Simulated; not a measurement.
Species: Pa81+. Configuration: [Ne].

Calculated with a radial shooting solver on a logarithmic mesh with Libxc functionals: non-relativistic Kohn-Sham, LDA (Slater exchange, Perdew-Wang correlation), spin-unpolarised, spherical densities, point nucleus; relativity is left out, which matters for an element this heavy.

Energy parts (hartree):
total: -15768.4787
kinetic: 15767.2873
electron-nucleus: -32313.4045
Hartree: 920.5532
exchange-correlation: -142.9147

Orbitals (lengths in bohr, moments of r in powers of bohr; r(max) is where P^2 peaks):
orbital,occ.,eigenvalue (hartree),r(max)
1s,2,-3899.614,0.01104
2s,2,-899.0074,0.05925
2p,6,-882.9872,0.04578

The highest occupied level is 2p at -24027 eV. Summed over all electrons, <r^2> = 0.03576 bohr^2, which gives a Langevin (diamagnetic) susceptibility term of -0.0283 x 10^-6 cm^3/mol. For comparison, the ionisation energy in NIST's Atomic Spectra Database is 24660 eV (theoretical). In exact Kohn-Sham theory the highest level is minus the ionisation energy, but local and semilocal functionals leave it too shallow, through self-interaction and a potential that decays too fast; potentials with the right tail come closer. Virial ratio -V/T = 2.00008. The density falls to 0.001 e/bohr^3 at r = 0.27 bohr.

The calculation behind this took 0.03 s on one thread (processor not recorded).
